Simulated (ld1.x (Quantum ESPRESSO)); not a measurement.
**Pseudopotential generation for gadolinium: ultrasoft, PW91, scalar-relativistic.**

ld1.x (Quantum ESPRESSO) 7.5 was run on this input:

```
&input
   title='Gd', zed=64., rel=1, dft='PW91', iswitch=3,
   config='[Xe] 4f6.5 5d1.5 6s2 6p0',
   nld=4, rlderiv=3.35, eminld=-6.0, emaxld=5.0, deld=0.02
 /
 &inputp
   pseudotype=3, tm=.true., lloc=-1, rcloc=1.50,
   nlcc=.true., new_core_ps=.true., rcore=1.25,
   which_augfun='PSQ', rmatch_augfun=1.25,
   file_pseudopw='Gd.UPF', file_wfcaegen='ae.wfc', file_wfcncgen='nc.wfc', file_beta='beta', file_chi='chi', file_wfcusgen='us.wfc'
 /
8
5S  1  0   2.00   0.00  1.95  2.20  0.0
6S  2  0   2.00   0.00  1.95  2.20  0.0
5P  2  1   6.00   0.00  2.60  3.05  0.0
6P  3  1   0.00   0.00  2.60  3.05  0.0
5D  3  2   1.50   0.00  2.65  3.10  0.0
5D  3  2   0.00   1.55  2.65  3.10  0.0
4F  4  3   6.50   0.00  1.20  1.30  0.0
4F  4  3   0.00   0.25  1.20  1.30  0.0
 &test
   configts(1)='4f6.5 5s2 5p6 5d1.5 6s2 6p0'
 /
```

Command:

```bash
ld1.x < Gd.in > Gd.out
```

The program printed (shortened: banner, matrices, multipoles, cross overlaps and the repeated all-electron block are left out):

```
Program LD1 v.7.5
     --------------------------- All-electron run ----------------------------

     Gd
     scalar relativistic calculation

     atomic number is 64.00
     dft =PW91   lsd =0 sic =0 latt =0  beta=0.20 tr2=1.0E-14
     Exchange-correlation= PW91
                           (   1   4   2   2   0   0   0)
     mesh =1263 r(mesh) = 101.10069 a.u. xmin = -7.00 dx = 0.01250
     1 Ry =  13.60569312 eV, c = 137.03599908

     n l     nl                  e(Ry)          e(Ha)          e(eV)
     1 0     1S 1( 2.00)     -3683.2601     -1841.6301    -50113.3068
     2 0     2S 1( 2.00)      -608.3996      -304.1998     -8277.6986
     2 1     2P 1( 6.00)      -541.4336      -270.7168     -7366.5788
     3 0     3S 1( 2.00)      -135.1308       -67.5654     -1838.5477
     3 1     3P 1( 6.00)      -114.3890       -57.1945     -1556.3418
     4 0     4S 1( 2.00)       -27.4480       -13.7240      -373.4497
     4 1     4P 1( 6.00)       -20.6039       -10.3020      -280.3305
     3 2     3D 1(10.00)       -87.0086       -43.5043     -1183.8124
     5 0     5S 1( 2.00)        -3.7918        -1.8959       -51.5894
     5 1     5P 1( 6.00)        -2.1104        -1.0552       -28.7137
     4 2     4D 1(10.00)       -11.1362        -5.5681      -151.5155
     4 3     4F 1( 6.50)        -0.8782        -0.4391       -11.9484
     5 2     5D 1( 1.50)        -0.2281        -0.1140        -3.1029
     6 0     6S 1( 2.00)        -0.3178        -0.1589        -4.3245
     6 1     6P 1( 0.00)        -0.1027        -0.0513        -1.3972

     final scf error:  7.8E-15 reached in  34 iterations

     Etot =  -22544.587722 Ry,  -11272.293861 Ha, -306734.742125 eV

     Ekin =   24210.489329 Ry,   12105.244665 Ha,  329400.488173 eV
     Encl =  -54977.686452 Ry,  -27488.843226 Ha, -748009.530473 eV
     Eh   =    8721.874841 Ry,    4360.937420 Ha,  118667.152543 eV
     Exc  =    -499.265440 Ry,    -249.632720 Ha,   -6792.852368 eV

     normalization and overlap integrals

     s(1S/1S) =  1.000000  <r> =   0.0219  <r2> =    0.0007  r(max) =   0.0140
     s(2S/2S) =  1.000000  <r> =   0.0933  <r2> =    0.0103  r(max) =   0.0794
     s(2P/2P) =  1.000000  <r> =   0.0824  <r2> =    0.0083  r(max) =   0.0642
     s(3S/3S) =  1.000000  <r> =   0.2444  <r2> =    0.0682  r(max) =   0.2239
     s(3P/3P) =  1.000000  <r> =   0.2430  <r2> =    0.0684  r(max) =   0.2212
     s(4S/4S) =  1.000000  <r> =   0.5523  <r2> =    0.3442  r(max) =   0.5174
     s(4P/4P) =  1.000000  <r> =   0.5844  <r2> =    0.3883  r(max) =   0.5372
     s(3D/3D) =  1.000000  <r> =   0.2212  <r2> =    0.0575  r(max) =   0.1811
     s(5S/5S) =  1.000000  <r> =   1.3210  <r2> =    1.9621  r(max) =   1.1956
     s(5P/5P) =  1.000000  <r> =   1.5410  <r2> =    2.6968  r(max) =   1.3379
     s(4D/4D) =  1.000000  <r> =   0.6342  <r2> =    0.4664  r(max) =   0.5577
     s(4F/4F) =  1.000000  <r> =   0.8385  <r2> =    0.9115  r(max) =   0.5647
     s(5D/5D) =  1.000000  <r> =   2.6733  <r2> =    8.7852  r(max) =   1.8986
     s(6S/6S) =  1.000000  <r> =   3.8966  <r2> =   17.2798  r(max) =   3.3321
     s(6P/6P) =  1.000000  <r> =   5.5565  <r2> =   35.6770  r(max) =   4.4421

     ------------------------ End of All-electron run ------------------------

     --------------------- Generating US pseudopotential ---------------------

      Generating local potential from pseudized AE potential:
      Matching radius rcloc =   1.5000

      Local pseudo, rcloc= 1.516 Estimated cut-off energy=    10.84 Ry

      Computing core charge for nlcc:

       r > 1.26 : true rho core
      Core charge pseudized with two Bessel functions
      Integrated core pseudo-charge :   8.24
      Wfc-us  5S rcutus= 2.206  Estimated cut-off energy=    11.49 Ry
      Wfc-us  6S rcutus= 2.206  Estimated cut-off energy=    23.23 Ry
      Wfc-us  5P rcutus= 3.053  Estimated cut-off energy=     9.54 Ry
      Wfc-us  6P rcutus= 3.053  Estimated cut-off energy=    17.88 Ry
      Wfc-us  5D rcutus= 3.130  Estimated cut-off energy=    11.80 Ry
      Wfc-us  5D rcutus= 3.130  Estimated cut-off energy=    10.31 Ry
      Wfc-us  4F rcutus= 1.305  Estimated cut-off energy=    93.57 Ry
      Wfc-us  4F rcutus= 1.305  Estimated cut-off energy=   118.80 Ry

     Q pseudized with Bessel functions
     Expected ecutrho=     382.1863 due to l1=  3   l2=  3

     ------------------- End of pseudopotential generation -------------------

     Computing logarithmic derivative in   3.35310
     Computing logarithmic derivative in   3.35310
     Computing the partial wave expansion
     R is outside the sphere for l=    0 j= 0.00
     R is outside the sphere for l=    0 j= 0.00
     R is outside the sphere for l=    1 j= 0.00
     R is outside the sphere for l=    1 j= 0.00
     R is outside the sphere for l=    2 j= 0.00
     R is outside the sphere for l=    2 j= 0.00
     R is outside the sphere for l=    3 j= 0.00
     R is outside the sphere for l=    3 j= 0.00

     ---------------------- Testing the pseudopotential ----------------------

     Gd
     scalar relativistic calculation

     atomic number is 64.00   valence charge is 18.00
     dft =PW91   lsd =0 sic =0 latt =0  beta=0.20 tr2=1.0E-14
     mesh =1263 r(mesh) = 101.10069 xmin = -7.00 dx = 0.01250

     n l     nl             e AE (Ry)        e PS (Ry)    De AE-PS (Ry)
     4 3     4F   1( 6.50)       -0.87819       -0.87819        0.00000
     1 0     5S   1( 2.00)       -3.79175       -3.79156       -0.00019
     2 1     5P   1( 6.00)       -2.11042       -2.11023       -0.00018
     3 2     5D   1( 1.50)       -0.22806       -0.22806       -0.00000
     2 0     6S   1( 2.00)       -0.31785       -0.31781       -0.00003
     3 1     6P   1( 0.00)       -0.10269       -0.10268       -0.00001

     eps = 4.3E-15  iter = 13

     Etot =  -22544.587722 Ry,  -11272.293861 Ha, -306734.742125 eV
     Etotps =  -243.223609 Ry,    -121.611805 Ha,   -3309.225790 eV

     Ekin =      60.301142 Ry,      30.150571 Ha,     820.438831 eV
     Encl =    -535.722162 Ry,    -267.861081 Ha,   -7288.871332 eV
     Ehrt =     204.126145 Ry,     102.063073 Ha,    2777.277689 eV
     Ecxc =     -47.702208 Ry,     -23.851104 Ha,    -649.021603 eV
     (Ecc =     -16.911765 Ry,      -8.455883 Ha,    -230.096288 eV)
     Epseu=      75.773473 Ry,      37.886737 Ha,    1030.950625 eV

     ---------------------- End of pseudopotential test ----------------------
```

The ghost test of this file was not conclusive. Its overlap operator is not positive definite in a basis up to 400 Ry (lowest eigenvalue p -0.66), so the file is unfit for use: the generalised eigenproblem breaks down once the basis is large enough, and its test numbers describe a broken file.

Generation and configuration tests took about 3.2 s on one core of a shared server CPU.

Transferability test of the new file with ld1.x, input:

```
&input
   title='Gd', zed=64., rel=1, dft='PW91', iswitch=2,
   config='[Xe] 4f6.5 5d1.5 6s2 6p0'
 /
 &test
   file_pseudo='Gd.UPF', nconf=8,
   configts(1)='4f6.5 5s2 5p6 5d1.5 6s2 6p0',
   configts(2)='4f7 5s2 5p6 5d1 6s2 6p0',
   configts(3)='4f7 5s2 5p6 5d1 6s1 6p0',
   configts(4)='4f7 5s2 5p6 5d1 6s0 6p0',
   configts(5)='4f7 5s2 5p6 5d1.5 6s1.5 6p0',
   configts(6)='4f7 5s2 5p6 5d0 6s0 6p0',
   configts(7)='4f6 5s2 5p6 5d2 6s2 6p0',
   configts(8)='4f6 5s2 5p6 5d2 6s1 6p0'
 /
```

```bash
ld1.x < Gd.test.in > Gd.test.out
```

Pseudopotential blocks of its output, shortened (energy terms left out; the distinct warnings before each block abridged to one line each):

```
     ---------------------- Testing the pseudopotential ----------------------

     n l     nl             e AE (Ry)        e PS (Ry)    De AE-PS (Ry)
     4 3     4F   1( 6.50)       -0.87819       -0.87819        0.00000
     1 0     5S   1( 2.00)       -3.79175       -3.79156       -0.00019
     2 1     5P   1( 6.00)       -2.11042       -2.11023       -0.00018
     3 2     5D   1( 1.50)       -0.22806       -0.22806       -0.00000
     2 0     6S   1( 2.00)       -0.31785       -0.31781       -0.00003
     3 1     6P   1( 0.00)       -0.10269       -0.10268       -0.00001

     eps = 6.9E-15  iter = 15

     Etot =  -22544.587722 Ry,  -11272.293861 Ha, -306734.742125 eV
     Etotps =  -243.223608 Ry,    -121.611804 Ha,   -3309.225775 eV

     ---------------------- End of pseudopotential test ----------------------

          Warning: n=2, l=1 expected 0 nodes, found 1
     ---------------------- Testing the pseudopotential ----------------------

     n l     nl             e AE (Ry)        e PS (Ry)    De AE-PS (Ry)
     4 3     4F   1( 7.00)       -0.64335       -0.53719       -0.10616  !
     1 0     5S   1( 2.00)       -3.65950       -3.56312       -0.09638  !
     2 1     5P   1( 6.00)       -2.00672       -1.92542       -0.08130  !
     3 2     5D   1( 1.00)       -0.18941       -0.19012        0.00071
     2 0     6S   1( 2.00)       -0.30622       -0.30234       -0.00389
     3 1     6P   1( 0.00)       -0.10040       -0.10080        0.00039

     eps = 5.8E-15  iter = 20

     Etot =  -22544.864830 Ry,  -11272.432415 Ha, -306738.512381 eV
     Etotps =  -243.472288 Ry,    -121.736144 Ha,   -3312.609232 eV
     dEtot_ae =      -0.277109 Ry
     dEtot_ps =      -0.248680 Ry,   Delta E=      -0.028429 Ry

     ---------------------- End of pseudopotential test ----------------------

          ---------------------- Testing the pseudopotential ----------------------

     n l     nl             e AE (Ry)        e PS (Ry)    De AE-PS (Ry)
     4 3     4F   1( 7.00)       -1.11010       -1.00280       -0.10729  !
     1 0     5S   1( 2.00)       -4.12672       -4.03682       -0.08990  !
     2 1     5P   1( 6.00)       -2.47330       -2.39716       -0.07613  !
     3 2     5D   1( 1.00)       -0.62157       -0.61103       -0.01054  !
     2 0     6S   1( 1.00)       -0.68476       -0.67892       -0.00584  !
     3 1     6P   1( 0.00)       -0.42379       -0.42182       -0.00197

     eps = 5.9E-15  iter = 31

     Etot =  -22544.373145 Ry,  -11272.186573 Ha, -306731.822663 eV
     Etotps =  -242.985293 Ry,    -121.492647 Ha,   -3305.983335 eV
     dEtot_ae =       0.214576 Ry
     dEtot_ps =       0.238315 Ry,   Delta E=      -0.023738 Ry

     ---------------------- End of pseudopotential test ----------------------

          ---------------------- Testing the pseudopotential ----------------------

     n l     nl             e AE (Ry)        e PS (Ry)    De AE-PS (Ry)
     4 3     4F   1( 7.00)       -1.65777       -1.56076       -0.09701  !
     1 0     5S   1( 2.00)       -4.67479       -4.60105       -0.07374  !
     2 1     5P   1( 6.00)       -3.01754       -2.95546       -0.06208  !
     3 2     5D   1( 1.00)       -1.11981       -1.09704       -0.02277  !
     2 0     6S   1( 0.00)       -1.11077       -1.10278       -0.00799  !
     3 1     6P   1( 0.00)       -0.79996       -0.79810       -0.00186

     eps = 3.2E-15  iter = 23

     Etot =  -22543.482088 Ry,  -11271.741044 Ha, -306719.699214 eV
     Etotps =  -242.100893 Ry,    -121.050446 Ha,   -3293.950449 eV
     dEtot_ae =       1.105634 Ry
     dEtot_ps =       1.122716 Ry,   Delta E=      -0.017082 Ry

     ---------------------- End of pseudopotential test ----------------------

          ---------------------- Testing the pseudopotential ----------------------

     n l     nl             e AE (Ry)        e PS (Ry)    De AE-PS (Ry)
     4 3     4F   1( 7.00)       -0.58682       -0.47477       -0.11204  !
     1 0     5S   1( 2.00)       -3.60201       -3.51605       -0.08596  !
     2 1     5P   1( 6.00)       -1.95338       -1.88090       -0.07248  !
     3 2     5D   1( 1.50)       -0.15740       -0.14902       -0.00838  !
     2 0     6S   1( 1.50)       -0.28799       -0.28825        0.00026
     3 1     6P   1( 0.00)       -0.09193       -0.09473        0.00281

     eps = 6.7E-15  iter = 26

     Etot =  -22544.802936 Ry,  -11272.401468 Ha, -306737.670272 eV
     Etotps =  -243.408331 Ry,    -121.704165 Ha,   -3311.739052 eV
     dEtot_ae =      -0.215215 Ry
     dEtot_ps =      -0.184722 Ry,   Delta E=      -0.030492 Ry

     ---------------------- End of pseudopotential test ----------------------

          Warning: n=3, l=2 expected 0 nodes, found 1
     Warning: n=4, l=3 expected 0 nodes, found 1
     ---------------------- Testing the pseudopotential ----------------------

     n l     nl             e AE (Ry)        e PS (Ry)    De AE-PS (Ry)
     4 3     4F   1( 7.00)       -2.48379       -2.56650        0.08271  !
     1 0     5S   1( 2.00)       -5.49567       -5.43568       -0.05999  !
     2 1     5P   1( 6.00)       -3.81620       -3.76567       -0.05053  !
     3 2     5D   1( 0.00)       -1.82219       -2.04900        0.22682  !
     2 0     6S   1( 0.00)       -1.67166       -1.64906       -0.02260  !
     3 1     6P   1( 0.00)       -1.27306       -1.30498        0.03192  !

     eps = 4.2E-15  iter = 23

     Etot =  -22542.017893 Ry,  -11271.008947 Ha, -306699.777830 eV
     Etotps =  -240.565894 Ry,    -120.282947 Ha,   -3273.065727 eV
     dEtot_ae =       2.569828 Ry
     dEtot_ps =       2.657714 Ry,   Delta E=      -0.087886 Ry

     ---------------------- End of pseudopotential test ----------------------
```

The test run then stopped with an error in chargeps: “negative rho”.
